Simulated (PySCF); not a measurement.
Excitations are Tamm–Dancoff values on a coarser integration grid. The basis has no diffuse functions, so Rydberg states are missing or too high.

Cartesian coordinates (Å):
SMILES: [C](S)N
```xyz
6

N     -0.8559    -0.0112    -0.5860
C      0.0453    -0.9325    -0.8297
S      1.6669    -0.5405    -0.5540
H     -1.8369    -0.2204    -0.7433
H     -0.6594     0.9363    -0.2384
H      1.6400     0.7684    -0.0989
```
Charge 0, multiplicity 1.

What is the computed S1 excitation (TDA), S1–T1 gap (TDA), brightest of the four lowest singlets (TDA), HOMO–LUMO gap and total energy (PBE0-D4/def2-TZVP // PBE0-D4/def2-SVP (PySCF))?


```json
{
  "S1 excitation (TDA)": "4.35 eV",
  "S1–T1 gap (TDA)": "1.50 eV",
  "brightest of the four lowest singlets (TDA)": "5.78 eV",
  "HOMO–LUMO gap": "6.06 eV",
  "total_energy": "-13404.18 eV"
}
```
